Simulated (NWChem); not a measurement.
```csv
,SMILES,formula,geometry optimised at
A,[NH2][TiH2][NH2],TiN2H6,PBE0/def2-SVP
B,[NH2][ZrH2][NH2],ZrN2H6,PBE0/def2-SVP
C,[SiH3]Cl,SiH3Cl,PBE0/def2-SVP
D,[GeH2]([NH2])[NH2],GeN2H6,PBE0/def2-SVP
```

Rank by static isotropic polarisability, lowest first, as NWChem gives it at PBE/def2-SVPD; def2 core potentials past Kr. Flexible species stand in one conformer each, which need not be the lowest.

C (44.1 bohr³), D (52.4 bohr³), A (64.6 bohr³), B (71.4 bohr³)
